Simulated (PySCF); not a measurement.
Molfile (atoms numbered from 1):
```
C5H12GeSi
     RDKit          3D

 19 18  0  0  0  0  0  0  0  0999 V2000
   -1.6200    1.3619   -0.5967 C   0  0  0  0  0  0  0  0  0  0  0  0
   -1.8083   -0.1415   -0.4206 C   0  0  0  0  0  0  0  0  0  0  0  0
   -1.9581   -0.5363    1.0448 C   0  0  0  0  0  0  0  0  0  0  0  0
   -0.3233   -1.1252   -1.2546 Ge  0  0  0  0  0  4  0  0  0  0  0  0
    1.2803   -0.6149   -0.3477 C   0  0  0  0  0  0  0  0  0  0  0  0
    2.2679   -0.2375    0.2704 C   0  0  0  0  0  0  0  0  0  0  0  0
    3.7459    0.3296    1.1920 Si  0  0  0  0  0  4  0  0  0  0  0  0
   -0.6995    1.7068   -0.0978 H   0  0  0  0  0  0  0  0  0  0  0  0
   -2.4637    1.9169   -0.1534 H   0  0  0  0  0  0  0  0  0  0  0  0
   -1.5520    1.6513   -1.6569 H   0  0  0  0  0  0  0  0  0  0  0  0
   -2.7102   -0.4593   -0.9737 H   0  0  0  0  0  0  0  0  0  0  0  0
   -2.1167   -1.6186    1.1710 H   0  0  0  0  0  0  0  0  0  0  0  0
   -2.8182   -0.0197    1.5032 H   0  0  0  0  0  0  0  0  0  0  0  0
   -1.0613   -0.2602    1.6232 H   0  0  0  0  0  0  0  0  0  0  0  0
   -0.4886   -2.6483   -1.1023 H   0  0  0  0  0  0  0  0  0  0  0  0
   -0.1574   -0.7597   -2.7409 H   0  0  0  0  0  0  0  0  0  0  0  0
    4.7167    0.9618    0.2513 H   0  0  0  0  0  0  0  0  0  0  0  0
    3.3371    1.3304    2.2212 H   0  0  0  0  0  0  0  0  0  0  0  0
    4.3983   -0.8301    1.8673 H   0  0  0  0  0  0  0  0  0  0  0  0
  1  2  1  0
  2  3  1  0
  2  4  1  0
  4  5  1  0
  5  6  3  0
  6  7  1  0
  1  8  1  0
  1  9  1  0
  1 10  1  0
  2 11  1  0
  3 12  1  0
  3 13  1  0
  3 14  1  0
  4 15  1  0
  4 16  1  0
  7 17  1  0
  7 18  1  0
  7 19  1  0
M  END
```

Geometry: PBE0-D3(BJ)/def2-SVP; GIAO shifts from PySCF 2.14.0 with density-fitted response routines, gas phase, non-relativistic, averaged over equivalent atoms.

At KT3/pcSseg-1 (210 basis functions, 46 s wall time on 1 thread of an Arm Neoverse V2, shared host):
| atoms | δ (ppm) |
| --- | --- |
| C5 | 107.1 |
| C6 | 98.1 |
| C2 | 22.2 |
| C1/C3 | 21.0 |
| Ge4 | -172.4 |
| Si7 | -98.5 |
| H15/H16 | 4.23 |
| H17/H18/H19 | 4.11 |
| H8/H9/H10/H12/H13/H14 | 1.26 |
| H11 | 1.22 |

Shifts are taken against calculated references (same method and geometry level): ¹³C (σ = 182.31 ppm), ²⁹Si (σ = 365.51 ppm), ¹H (σ = 31.32 ppm) against TMS; ⁷³Ge (σ = 1320.18 ppm) against GeMe4.

Q: Estimate the result of repeating the calculation with PBE0/pcSseg-1.

A: 
```tsv
atoms	δ at PBE0/pcSseg-1	change
C5	120.0	+12.9
C6	111.1	+13.0
C2	18.3	-3.9
C1/C3	20.3	-0.7
Ge4	-164.1	+8.3
Si7	-97.8	+0.7
H15/H16	4.32	+0.09
H17/H18/H19	4.18	+0.07
H8/H9/H10/H12/H13/H14	1.23	-0.03
H11	1.09	-0.13
```

References, each an isolated molecule treated in the same way: ¹³C (184.41 ppm) and ²⁹Si (351.99 ppm) and ¹H (31.27 ppm) against TMS; ⁷³Ge (1330.28 ppm) vs GeMe4.

The largest change is at C6 (alkyne carbon). Cost: 210 basis functions, 39 s wall time on 1 thread of an Arm Neoverse V2, shared host. The order of the carbon signals changes between the two levels.

Relativistic effects, spin–orbit coupling among them, are left out; they matter for Ge and for the light atoms bonded to it.
